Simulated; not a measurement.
Numerical settings for the hassium ion Hs+, [Rn] 5f14 6d5 7s2. All-electron calculation, scalar-relativistic Kohn-Sham, PBEsol, spin-polarised, spherical densities, point nucleus; open shells are filled with parallel spins first (spin-orbit coupling, left out, can overturn this in heavy ions). Program: a radial shooting solver on a logarithmic mesh with Libxc functionals. The defaults (mesh step 0.008 in ln r, mesh end at 40 bohr or more with all orbitals vanishing there, Anderson mixing 0.5 over 9 steps, residual threshold near 1e-9 with the energy settled to 1e-9 hartree or 1e-11 of itself, here a cap of 78 iterations) give E = -42615.108 hartree and 7s at -14.311 eV in 14 iterations. Run on one thread of a shared host, so times are rough (Intel(R) Xeon(R) 6975P-C): 0.34 s of CPU time, 0.34 s wall, 14 iterations on 2686 mesh points. Changes against that run (0 stands for a change within the tolerance of the run):

setting                    iterations  converged  E (mhartree)  e(7s) (meV)  CPU (s)
mesh step in ln r 0.005            14        yes             0            0     0.53
mesh step in ln r 0.03             14        yes       +0.0437            0      0.1
mesh step in ln r 0.2               4         no      diverged            -     0.01
mesh end (bohr) 12                 14        yes             0      +0.0149     0.33
mesh end (bohr) 20                 14        yes             0            0     0.32
residual threshold 1e-05           11        yes             0       -0.133     0.29
residual threshold 0.01            11        yes             0       -0.133     0.29
mixing 1.5                         15        yes             0            0     0.37
linear mixing, mixing 0.8          78         no         +2.75        +56.3      2.5
linear mixing, mixing 1            78         no     +8.29e+05    +1.18e+04      4.8
mixing history 2                   20        yes             0            0     0.47
iteration cap 3                     3         no     -1.14e+03         -902      0.1

No run marked as converged misses the energy by more than 1 mhartree. A mesh that ends early acts as a hard wall.
